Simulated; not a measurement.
Values are calculated unless marked as measured or tabulated.
Species: Pa4+. Configuration: [Hg] 5f1 6p5.75 7p0.25 (fractional occupations, a model configuration). Level of theory: scalar-relativistic Kohn-Sham, PBEsol, spin-polarised, spherical densities, finite nucleus; open shells are filled with parallel spins first (spin-orbit coupling, left out, can overturn this in heavy ions); Fermi nuclear charge, rms radius 5.6995 fm (a radial shooting solver on a logarithmic mesh with Libxc functionals).

Normalised radial functions P(r) = r R(r), r in bohr:

```
   r/bohr * 6s down (the largest magnitude, 0.973, reaches the edge; | marks zero)
 0.002269                             |  *
 0.003125                             |  *
 0.004269                             |   *
 0.005879                             |   *
 0.008032                             |  *
  0.01106                             | *
  0.01511                             *
  0.02064                           * |
  0.02843                        *    |
  0.03884                        *    |
  0.05349                          *  |
  0.07307                             | *
   0.1006                             |      *
   0.1375                             |    *
   0.1878                         *   |
   0.2586                  *          |
   0.3533                           * |
   0.4866                             |             *
   0.6648                             |          *
   0.9155                  *          |
    1.251  *                          |
    1.709      *                      |
    2.353                   *         |
    3.215                           * |
    4.427                             *
    6.048                             *
    8.328                             *
    11.38                             *
```

6s down: eigenvalue -82.244 eV, 5 radial nodes at r = 0.0157, 0.0644, 0.165, 0.365, 0.795 bohr, <r> = 1.47 bohr, 90 % of the charge inside 2.08 bohr.

The run behind this took 0.33 s (wall time) on one thread (processor not recorded).
